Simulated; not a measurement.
A set of 12 reactions (substitution), with CCSD(T)/CBS values in kJ/mol:

```
                                                        reaction     ΔE
        `C[S][Sn][S]C` + `OB(F)Br` → `COB(F)Br` + `C[S][Sn][SH]`   17.0
                                   `BC` + `S=CS` → `CSC=S` + BH₃   54.5
        `FC(F)=C(F)C(F)=C(F)F` + HI → `FC(F)=C(F)I` + `FC=C(F)F`   27.9
              `C[CH2][AlH][Br]` + `CBO` → `CBOCC` + `[AlH2][Br]`   70.8
`CB[Se]CF` + `C[NH][AlH][NH2]` → `C[N](C)[AlH][NH2]` + `B[Se]CF`   77.3
  `C=C[SiH3]` + `F[Si](F)(F)[SeH]` → `C=C[Se][Si](F)(F)F` + SiH₄   37.8
                   `N[SiH2]CCF` + `N#CO` → `N#COCF` + `C[SiH2]N`   21.7
                   `CB(C)C=S` + `N[SiH3]` → `[SiH3]NC=S` + `CBC`    2.0
      `N[SiH2]CCF` + `[AlH2][SeH]` → `FC[Se][AlH2]` + `C[SiH2]N`    8.0
          `[GeH3][O]C[TeH]` + CH₃NH₂ → `CNC[TeH]` + `[OH][GeH3]`  -28.0
       `CC(C)CCC(C)C` + `BNC(C)C` → `BN(C(C)C)C(C)C` + `CCC(C)C`   24.1
                             `FCC(F)Cl` + H–F → `FC(F)Cl` + `CF`   37.1
```

Calculated with an electronic-structure code (gas phase, PBE0-D4/def2-TZVP geometries, no zero-point term in ΔE). CCSD(T)/CBS adds triple-zeta CCSD(T) − MP2 to the extrapolated MP2 energy (def2 sets, frozen cores). This one scheme is used for every species. Functionals use def2-TZVPP. B3LYP here is the variant with VWN-RPA as its local correlation; programs differ in this. def2 core potentials past Kr. For Br, Ge, I, Se, Sn, Te outer-core shells are correlated without core-valence functions, which leaves a few kJ/mol of doubt a bond. Scalar relativity is left out up to krypton. One conformer a species, not always the lowest. Close contacts that the SMILES don't draw, and that count in the energies: Al···F 2.01 Å in `FC[Se][AlH2]`.

Give the mean, mean absolute and largest difference (level minus CCSD(T)/CBS, kJ/mol) for: PBE-D4, r2SCAN-D4, PBE0-D4, PBE, r2SCAN, B3LYP, HF/def2-TZVPP, MP2/def2-TZVPP, SCS-MP2/def2-TZVPP, CCSD(T)/def2-TZVPP, MP2/def2-QZVPP, HF/CBS(def2), MP2/CBS(def2), CCSD/CBS(def2). (Best estimate.)

The program gave:
```
             level  mean  mean absolute  largest
            PBE-D4  -1.5            5.1    -15.0
         r2SCAN-D4  -0.9            5.3    -17.0
           PBE0-D4  -0.1            4.3    -12.7
               PBE  -1.1            5.9    -18.8
            r2SCAN  -0.9            5.8    -18.0
             B3LYP  -2.1            8.1    -21.6
     HF/def2-TZVPP  -2.8           11.9    -24.3
    MP2/def2-TZVPP  -0.7            2.8     -5.5
SCS-MP2/def2-TZVPP  -2.6            3.0     -6.0
CCSD(T)/def2-TZVPP  -1.1            3.0      7.7
    MP2/def2-QZVPP  -0.1            2.9      6.3
      HF/CBS(def2)  -3.1           11.9    -24.5
     MP2/CBS(def2)   0.4            3.7      7.7
    CCSD/CBS(def2)   0.6            1.6      3.4
```

The largest T1 diagnostic in the set is 0.018, for `S=CS` (customary mark 0.02).

CCSD(T)/CBS is a level of theory with its own doubt, and the functionals carry their triple-zeta basis error, so these figures describe this set and don't rank the functionals.

Wall-clock times of runs on species here (2 to 26 atoms): PBE-D4/def2-TZVPP single point (46 runs), 0.2 to 20 s each on 2 to 6 threads, plus one NVIDIA H100 GPU for 6 of the runs; PBE0-D4/def2-TZVPP single point (46 runs), 0.15 to 21 s each on 2 to 6 threads, plus one NVIDIA H100 GPU for 6 of the runs; CCSD(T)/def2-QZVPP single point (12 runs), 0.75 to 49 s each on 2 to 4 threads, plus one NVIDIA H100 GPU for 5 of the runs; MP2/def2-QZVPP single point (34 runs), 4.9 to 46 s each on 2 to 6 threads, plus one NVIDIA H100 GPU for 6 of the runs; CCSD(T)/def2-TZVPP single point (46 runs), 0.25 s to 11 min each on 2 to 6 threads, plus one NVIDIA H100 GPU for 8 of the runs; PBE0-D4/def2-TZVP vibrational analysis (35 runs), 1.2 s to 5 min each on 2 to 4 threads, plus one NVIDIA H100 GPU for 2 of the runs. They ran on various AMD EPYC, Arm Neoverse and Intel Xeon processors (where recorded). Some hosts and some GPUs were shared, so the times are rough. The program was a development build.
